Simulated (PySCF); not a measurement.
Level of theory: PySCF with ωB97X-D3(BJ)/def2-TZVP // B3LYP-D3(BJ)/def2-TZVP. All species are isolated molecules in the gas phase. One relaxed conformer stands for a flexible species; it need not be the lowest. Excitations are Tamm–Dancoff values on a coarser integration grid. The basis has no diffuse functions, so Rydberg states are missing or too high.

Reference species (SMILES): `C#CC(=O)O` (neutral, multiplicity 1).

S1 oscillator strength: 0.000
HOMO: -11.00 eV
T1 excitation (TDA): 4.73 eV
S1 excitation (TDA): 5.15 eV

Changed species: `C#COC` (X = methoxy; the reference has X = carboxy).

### Question
What does the change do to the S1 oscillator strength, HOMO, T1 excitation (TDA) and S1 excitation (TDA)?

### Answer
the S1 oscillator strength stays essentially unchanged; the HOMO goes up by 1.54 eV, to -9.46 eV; the T1 excitation (TDA) rises by 1.19 eV, to 5.92 eV; the S1 excitation (TDA) rises by 1.31 eV, to 6.46 eV.
